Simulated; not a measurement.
Reactions of CH8BGaSi (`[BH2][GaH][SiH2]C`).

Isolated molecules relaxed with PBE0-D4/def2-TZVP; ΔE leaves out vibrations. CCSD(T)/CBS adds triple-zeta CCSD(T) − MP2 to the extrapolated MP2 energy (def2 sets, frozen cores). This one scheme is used for every species. DFT in def2-TZVPP. Triplets are unrestricted, without spin–orbit coupling. def2 core potentials past Kr. For Ga, Te outer-core shells are correlated without core-valence functions, which leaves a few kJ/mol of doubt a bond. Scalar relativity is left out up to krypton. One conformer a species, not always the lowest.

| reaction | CCSD(T)/CBS(def2) (kcal/mol) |
| --- | --- |
| `[BH2][GaH][SiH2]C` + `BS` → `BS[SiH2]C` + `[BH2][GaH2]` | -8.6 |
| `[BH2][GaH][SiH2]C` + `[CH3][AlH][OH]` → `B[O][AlH][CH3]` + `C[SiH2][GaH2]` | ? |
| `[BH2][GaH][SiH2]C` + `CBS` → `CBS[SiH2]C` + `[BH2][GaH2]` | -9.3 |
| `[BH2][GaH][SiH2]C` + `CCO` → `[BH2][GaH][O]CC` + `C[SiH3]` | ? |
| `[BH2][GaH][SiH2]C` + `NC[TeH]` → `BNC[TeH]` + `C[SiH2][GaH2]` | -39.7 |
| `[BH2][GaH][SiH2]C` → `[BH2][GaH][SiH3]` + `[CH2]` (triplet) | 112.7 |
| `[BH2][GaH][SiH2]C` + H–F → `[BH2][GaH][F]` + `C[SiH3]` | ? |
| `[BH2][GaH][SiH2]C` + PH₃ → `C[SiH2]P` + `[BH2][GaH2]` | -0.4 |
| `[BH2][GaH][SiH2]C` + SiH₄ → `[BH2][GaH][SiH3]` + `C[SiH3]` | -0.9 |
| `[BH2][GaH][SiH2]C` + `N=C(O)Cl` → `BOC(=N)Cl` + `C[SiH2][GaH2]` | -25.6 |

Q: Fill in the missing values. (Estimate.)

A: Computed: `[BH2][GaH][SiH2]C` + `[CH3][AlH][OH]` → `B[O][AlH][CH3]` + `C[SiH2][GaH2]`: -35.1 kcal/mol; `[BH2][GaH][SiH2]C` + `CCO` → `[BH2][GaH][O]CC` + `C[SiH3]`: -12.9 kcal/mol; `[BH2][GaH][SiH2]C` + H–F → `[BH2][GaH][F]` + `C[SiH3]`: -18.8 kcal/mol.

Largest T1 diagnostic: 0.015, for `BS`.

Wall-clock times of runs on species here (2 to 14 atoms): PBE0-D4/def2-TZVPP single point (23 runs), 0.15 to 6 s each on 2 to 4 threads, plus one NVIDIA H100 GPU for one of the runs; PBE0-D4/def2-TZVP vibrational analysis (21 runs), 1.2 s to 4.5 min each on 2 to 4 threads. They ran on various AMD EPYC, Arm Neoverse and Intel Xeon processors (where recorded). Some hosts and some GPUs were shared with other jobs. The program was a development build.
